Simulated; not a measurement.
## Relative stability

The two ends of one reaction step of C$_{3}$H$_{7}$Si, doublet (PBE0-D4/def2-TZVP).

A:

C1  (0.694, -1.543, 0.859)
C2  (1.075, -0.750, 0.042)
C3  (1.518, 0.216, -0.942)
Si4  (-2.093, 0.429, 0.708)
H5  (0.369, -2.253, 1.583)
H6  (1.031, 1.181, -0.780)
H7  (2.598, 0.367, -0.881)
H8  (1.277, -0.120, -1.953)
H9  (-1.950, 0.085, -0.731)
H10  (-1.062, 1.416, 1.122)
H11  (-3.456, 0.972, 0.973)
(Å)

B:

```
11
angstrom
C -0.2485 -1.0223 0.4703
C 0.9210 -0.7953 -0.0689
C 1.6918 0.2407 -0.7482
Si -1.6203 0.2450 0.5428
H -0.4517 -2.0022 0.9075
H 1.1166 1.1697 -0.8635
H 2.6034 0.4723 -0.1902
H 1.9982 -0.0952 -1.7428
H -2.8301 -0.2480 -0.1699
H -1.1743 1.5134 -0.0903
H -2.0062 0.5219 1.9532
```

Computed with an electronic-structure code (basis: def2-TZVPP); correlated methods freeze the cores; orbitals are unrestricted. B3LYP uses VWN-RPA correlation.

Which structure is lower at CCSD(T), and by how much? (An estimate is asked for; the value comes from the calculation.)

By the calculation: B, by 1.038 eV (electronic energy, against the other). By their contacts, A is a complex of C₃H₄ (C#CC) + SiH₃ and B is C₃H₇Si ([CH3][C][CH][SiH3]).

All methods give the same order:

```csv
method,E(B) − E(A) (eV)
SPW92,-1.356
PBE-D4,-1.176
BLYP-D4,-1.036
r2SCAN-D4,-1.271
B97M-V,-1.226
PBE0-D4,-1.259
B3LYP-D4,-1.115
r2SCAN0-D4,-1.321
BHLYP-D4,-1.224
CAM-B3LYP-D4,-1.153
wB97X-V,-1.236
wB97M-V,-1.144
B2PLYP,-1.042
PBE-QIDH,-1.192
RPA on PBE,-1.009
HF,-1.192
MP2,-0.725
CCSD,-1.056
CCSD(T),-1.038
```

The T1 diagnostic stays at or below 0.028. ⟨S²⟩ of the unrestricted Hartree–Fock references: 0.76 to 0.89 (a pure state has 0.75). The unrestricted reference is spin-contaminated, which hurts MP2 most.

Labels in which every atom is bracketed show which atoms are joined, not bond orders.

For scale, one of the runs: CCSD(T)/def2-TZVPP, 233 basis functions, launched by `dft run in.yaml --threads 8 --pin off --events-out ev --progress --plain --max-ram 19148MiB`. Hardware: 8 CPU threads of a Oxide Virtual Turin-like, shared host. Wall time 89 s; peak host memory 11 GiB.
